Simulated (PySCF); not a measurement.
All values are calculated (PySCF 2.14): GFN2-xTB structure, σ from GIAO-PBE0/pcSseg-1. Isolated molecule, one conformer, relativity neglected, averaged over atoms made equivalent by symmetry, fast rotation or ring inversion.

Chemical shifts δ = σref − σ; ¹H (σ = 31.72 ppm), ¹³C (σ = 186.93 ppm) vs TMS, all at this level. Shifts are as computed. Against solution values, carbons near 30 ppm lie about +3 ppm off and those near 130 ppm about +5 ppm; carbons on Cl a further +6 ppm. Of 1309 compounds with measured shifts, 239 miss one by over three times the rms of a fit or turn the order of signals round; such compounds aren't used in these exercises. Carbons bonded to Cl come out too deshielded.

Problem. Order these molecules by the shift of their most deshielded carbon-bound hydrogen, lowest δ first.
A. C#C[C@]1(F)[C@@H]2C[C@@H]21
B. [SiH3]Cc1ccn([SiH3])c1
C. CC(=O)O[C@H](C)C=O
D. C=C[C@](C)(F)Cl

Solution. A (2.26 ppm, hydrogen on a three-membered-ring carbon), D (6.16 ppm, hydrogen on an alkene CH), B (6.63 ppm, hydrogen on an aromatic CH next to a ring nitrogen), C (9.67 ppm, hydrogen on an aldehyde carbonyl carbon).

Problem. Order these molecules by the shift of their most deshielded carbon, lowest δ first.
A. CC(=O)O[C@H](C)C=O
B. C=C[C@](C)(F)Cl
C. C#C[C@@H]1C(=C)[C@@H]1F
D. [SiH3]Cc1ccn([SiH3])c1
E. C#C[C@@H](F)C#CC
F. C#C[C@]1(F)[C@@H]2C[C@@H]21

Solution. F (83.2 ppm, three-membered-ring carbon), E (94.0 ppm, alkyne carbon), D (130.4 ppm, substituted aromatic carbon), C (140.2 ppm, fully substituted alkene carbon), B (147.2 ppm, alkene CH), A (201.7 ppm, aldehyde carbonyl carbon).

Problem. How many ¹³C and ¹H signals does each give (equivalence by symmetry and fast rotation, but not about amide C–N or C=N bonds)? `C#C[C@]1(F)[C@@H]2C[C@@H]21`, `[SiH3]Cc1ccn([SiH3])c1`, `C#C[C@@H](F)C#CC`, `CC(=O)O[C@H](C)C=O`, `C#C[C@@H]1C(=C)[C@@H]1F`, `C=C[C@](C)(F)Cl`

Solution. C#C[C@]1(F)[C@@H]2C[C@@H]21: 5 C, 4 H; [SiH3]Cc1ccn([SiH3])c1: 5 C, 6 H; C#C[C@@H](F)C#CC: 6 C, 3 H; CC(=O)O[C@H](C)C=O: 5 C, 4 H; C#C[C@@H]1C(=C)[C@@H]1F: 6 C, 5 H; C=C[C@](C)(F)Cl: 4 C, 4 H.

Timing: 6 timed runs behind this (PBE0/pcSseg-1 NMR shielding; inputs of 12 to 19 atoms) took 20 to 42 s of wall time each (median 27 s), on one thread of various Arm Neoverse processors. The hosts were shared, so the times are rough.
